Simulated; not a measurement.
Consider the formal exchange of groups at the Si–C bond: `C#CC(=C)[SiH3]` + `O[SiH](F)C[SiH3]` → `F[SiH]([SiH3])C[SiH3]` + `C#CC(=C)O`.

Gas-phase electronic energies from the program, PBE0-D4/def2-TZVP geometries. CBS: MP2 limit from def2 TZ/QZ plus the TZ coupled-cluster correction, frozen cores. Functionals use def2-TZVPP. One conformer a species, not always the lowest.

**Question.** Is it downhill or uphill in electronic energy at CCSD(T)/CBS, and by how much? (Best estimate.)

**Answer.** The calculation gave: Uphill: ΔE = +45.1 kcal/mol.

**Question.** What do these levels give: r2SCAN-D4, PBE0-D4, ωB97X-V, ωB97M-V, PBE, r2SCAN? (Estimate.)

**Answer.** The calculation gave: r2SCAN-D4 41.3, PBE0-D4 38.9, ωB97X-V 41.7, ωB97M-V 44.1, PBE 36.3, r2SCAN 41.4 kcal/mol.

Largest T1 diagnostic among the species: 0.013.

From PBE to PBE0 (25 % exact exchange), in def2-TZVPP and without D4, ΔE moves by +2.8 kcal/mol.

Wall-clock time of a run on species here: PBE0-D4/def2-TZVP vibrational analysis, 60 s. It ran on 4 threads of Intel Xeon Platinum 8488C. Shared host; development build.
